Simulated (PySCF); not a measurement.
## 17O shieldings along a series

GIAO PBE0/pcSseg-1 on GFN2-xTB geometries (PySCF, gas phase, non-relativistic):

| SMILES | IAO charge (e) of O | σ(O) (ppm) |
| --- | --- | --- |
| CC[C@@H]1C[C@H](F)[C@H]1OCF | -0.376 | 221.8 |
| FCO[C@@H]1CC[C@H]1F | -0.376 | 219.7 |
| C=C[C@@H]1C[C@@H](F)[C@@H]1OCF | -0.373 | 226.6 |
| FCO[C@@H]1C=C[C@H]1F | -0.377 | 222.2 |
| FCO[C@@H]1C[C@@H](Cl)[C@@H]1F | -0.371 | 239.1 |

(1) Fit σ(O) as a line in the IAO charge of O. How well does it hold?

(2) A further member, `FCO[C@@H]1[SiH2]C[C@H]1F`, has x = -0.373. What does the line predict, and what does the calculation give?

Answers

(1) σ = 1295.3 + 2854.8 x, with x in e; correlation +0.92, rms deviation 2.8 ppm, largest 3.8 ppm at `C=C[C@@H]1C[C@@H](F)[C@@H]1OCF`. A charge says how many electrons sit at the atom, not how easily they circulate, so such a line holds only within like compounds.

(2) The line gives 230.5 ppm; the calculation 230.0 ppm, a difference of -0.5 ppm, within the usual scatter of the fit.

Run times: 6 timed runs behind this (PBE0/pcSseg-1 NMR shielding; inputs of 14 to 22 atoms) needed 37 s to 1.9 min of wall time each (median 57 s), on one thread of Arm Neoverse N1. The hosts were shared, so the times are rough.
